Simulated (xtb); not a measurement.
Intended: C$_{3}$H$_{10}$Si, triplet, at the geometry of the source list (a higher spin typed on purpose: for a closed-shell molecule this is an excited state), GFN2-xTB with ALPB(water) (xtb).

Input for xtb:
```
$ xtb mol.xyz --gfn 2 --uhf 2 --alpb water --json

# file mol.xyz
14

Si     0.06090000     0.22490000     0.46560000
C     -0.93200000     1.38420000    -0.67160000
C      1.76960000    -0.11080000    -0.30300000
C     -0.87690000    -1.41820000     0.67490000
H      0.23360000     0.86220000     1.78490000
H     -1.08030000     0.94810000    -1.65580000
H     -1.91320000     1.59710000    -0.25810000
H     -0.42270000     2.33340000    -0.80880000
H      2.36230000    -0.76890000     0.32530000
H      1.68360000    -0.58130000    -1.27870000
H      2.33130000     0.80940000    -0.43310000
H     -1.02380000    -1.91880000    -0.27830000
H     -1.85700000    -1.25970000     1.11460000
H     -0.33550000    -2.10170000     1.32220000

# file .CHRG
1
```

The log (banner, timings and long lists left out):

```
   ID    Z sym.   atoms
    1   14 Si     1
    2    6 C      2-4
    3    1 H      5-14

           -------------------------------------------------
          |                Calculation Setup                |
           -------------------------------------------------

           -------------------------------------------------
          |                 G F N 2 - x T B                 |
           -------------------------------------------------

      * Solvation model:               ALPB
        Solvent                        water
        Parameter file                 internal GFN2-xTB/ALPB
        Dielectric constant                8.0200E+01
        Reference state                gsolv [1 M gas/solution]
        Free energy shift                  1.0808E-03 Eh       6.7819E-01 kcal/mol
        Temperature                        2.9815E+02 K
        Density                            1.0000E+00 kg/L
        Solvent mass                       1.8000E+01 g/mol
        Interaction kernel             P16
        Born radius scaling (c1)           1.4744E+00
        Born radii integrator          GBOBC
        Born offset                        0.0000E+00 a0       0.0000E+00 AA
        H-bond correction              true
        Ion screening                  false
        Surface tension                    1.0000E-05 Eh       1.5569E+01 dyn/cm
        Grid points                               230 per atom

          ...................................................
          :                      SETUP                      :
          :.................................................:
          :  # basis functions                  32          :
          :  # atomic orbitals                  31          :
          :  # shells                           19          :
          :  # electrons                        25          :
          :  max. iterations                   250          :
          :  Hamiltonian                  GFN2-xTB          :
          :  restarted?                      false          :
          :  GBSA solvation                   true          :
          :  PC potential                    false          :
          :  electronic temp.          300.0000000     K    :
          :  accuracy                    1.0000000          :
          :  -> integral cutoff          0.2500000E+02      :
          :  -> integral neglect         0.1000000E-07      :
          :  -> SCF convergence          0.1000000E-05 Eh   :
[...]
         :: total energy             -12.814684478361 Eh    ::
[...]
    13   1 H        0.925     0.113     1.674     2.023
    14   1 H        0.925     0.113     1.674     2.023

 Mol. C6AA /au·bohr⁶  :       1433.011377
 Mol. C8AA /au·bohr⁸  :      43389.609471
 Mol. α(0) /au        :         61.328917

Wiberg/Mayer (AO) data.
largest (>0.10) Wiberg bond orders for each atom

 ---------------------------------------------------------------------------
     #   Z sym  total        # sym  WBO       # sym  WBO       # sym  WBO
 ---------------------------------------------------------------------------
     1  14 Si   3.253 --     5 H    0.835     2 C    0.758     3 C    0.758
                             4 C    0.758
     2   6 C    3.713 --     6 H    0.957     8 H    0.954     7 H    0.954
                             1 Si   0.758
     3   6 C    3.713 --    10 H    0.957    11 H    0.954     9 H    0.954
                             1 Si   0.758
     4   6 C    3.713 --    12 H    0.957    13 H    0.954    14 H    0.954
                             1 Si   0.758
     5   1 H    0.929 --     1 Si   0.835
     6   1 H    0.979 --     2 C    0.957
     7   1 H    0.974 --     2 C    0.954
     8   1 H    0.974 --     2 C    0.954
     9   1 H    0.974 --     3 C    0.954
    10   1 H    0.979 --     3 C    0.957
    11   1 H    0.974 --     3 C    0.954
    12   1 H    0.979 --     4 C    0.957
    13   1 H    0.974 --     4 C    0.954
    14   1 H    0.974 --     4 C    0.954
 ---------------------------------------------------------------------------

Topologies differ in total number of bonds
Writing topology from bond orders to xtbtopo.mol

molecular dipole:
                 x           y           z       tot (Debye)
 q only:        0.030       0.110       0.228
   full:        0.011       0.040       0.083       0.237
molecular quadrupole (traceless):
                xx          xy          yy          xz          yz          zz
 q only:        1.637      -0.260       0.751      -0.536      -1.978      -2.388
  q+dip:        1.688      -0.268       0.775      -0.553      -2.040      -2.463
   full:        2.180      -0.346       1.001      -0.714      -2.635      -3.181

           -------------------------------------------------
          | TOTAL ENERGY              -12.814684478361 Eh   |
          | GRADIENT NORM               0.035106530686 Eh/α |
          | HOMO-LUMO GAP               6.882569565346 eV   |
           -------------------------------------------------

normal termination of xtb
```

Q: What went wrong, and how is it mended?

A: A .CHRG file left from another job sets the charge to +1, as no --chrg was typed. The 25 electrons shown in the log cannot form a triplet, and xtb computes the doublet cation despite --uhf 2. The run ends without an error, but with the wrong result: -12.81468 Eh against -12.96872 Eh for the correct input (96.7 kcal/mol). Signs: gap 6.88 eV in place of 0.00 eV (in the neutral triplet the excited electron is shared evenly between two degenerate orbitals); gradient norm 0.035 Eh/bohr in place of 0.118 Eh/bohr. Mend: delete the file or type --chrg.
```diff
-$ xtb mol.xyz --gfn 2 --uhf 2 --alpb water --json
+$ xtb mol.xyz --gfn 2 --chrg 0 --uhf 2 --alpb water --json
-# file .CHRG
-1
-
```
